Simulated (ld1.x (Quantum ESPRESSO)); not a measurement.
**Pseudopotential generation for samarium (Sm): RRKJ, BLYP, fully relativistic.**

ld1.x (Quantum ESPRESSO) 7.5 input, shortened:

```
&input
   title='Sm', zed=62., rel=2, dft='BLYP', iswitch=3,
   config='[Xe] 4f6 5d0 6s1.75 6p0.25', rel_dist='average'
 /
 &inputp
   pseudotype=2, tm=.false., rho0=0.02, lloc=-1, rcloc=2.00,
   nlcc=.true., new_core_ps=.true., rcore=0.60
 /
4
5S  1  0   2.00   0.00  2.30  2.30  0.0
5P  2  1   6.00   0.00  1.85  1.85  0.0
5D  3  2   0.00   0.00  3.50  3.50  0.0
4F  4  3   6.00   0.00  1.05  1.05  0.0
 &test
   configts(1)='4f6 5s2 5p6 5d0 6s1.75 6p0.25'
 /
```

Open shells are filled in proportion to 2j + 1 (rel_dist='average').

Occupied shells without a wave of their own: 6p, 6s. They enter only through the test configuration that unscreens the potential, and ld1.x also counts them in the model core charge.

All-electron outer shells of the reference configuration (BLYP, scalar-relativistic, ld1.x):

```json
{"shell": "4p", "level (eV)": "-247.44", "outermost node (bohr)": "0.30", "outermost maximum (bohr)": "0.56"}
{"shell": "4d", "level (eV)": "-128.84", "outermost node (bohr)": "0.28", "outermost maximum (bohr)": "0.59"}
{"shell": "5s", "level (eV)": "-43.38", "outermost node (bohr)": "0.69", "outermost maximum (bohr)": "1.27"}
{"shell": "5p", "level (eV)": "-23.32", "outermost node (bohr)": "0.73", "outermost maximum (bohr)": "1.43"}
{"shell": "6s", "level (eV)": "-3.66", "outermost node (bohr)": "1.70", "outermost maximum (bohr)": "3.57"}
{"shell": "4f", "level (eV)": "-2.58", "outermost node (bohr)": "–", "outermost maximum (bohr)": "0.61"}
{"shell": "5d", "level (eV)": "-1.80", "outermost node (bohr)": "0.84", "outermost maximum (bohr)": "2.19"}
{"shell": "6p", "level (eV)": "-1.21", "outermost node (bohr)": "2.06", "outermost maximum (bohr)": "5.00"}
```

Results:

- Largest excitation error: -1866 meV (all-electron minus pseudo) for 4f4 5s2 5p6 5d0 6s0 6p0, out of 7 test configurations

A Bessel basis up to 400 Ry misses an occupied level by 0.06 Ry, so cutoffs and ghosts were not judged. ld1.x takes every shell without a wave as core, so the model core holds the 6p, 6s electrons as well and exchange and correlation see them twice. This cancels in the reference configuration, but the file is broken for other ones, and its errors say nothing about a proper core correction.

Generation and tests took about 2.5 s on one core of a shared server CPU.
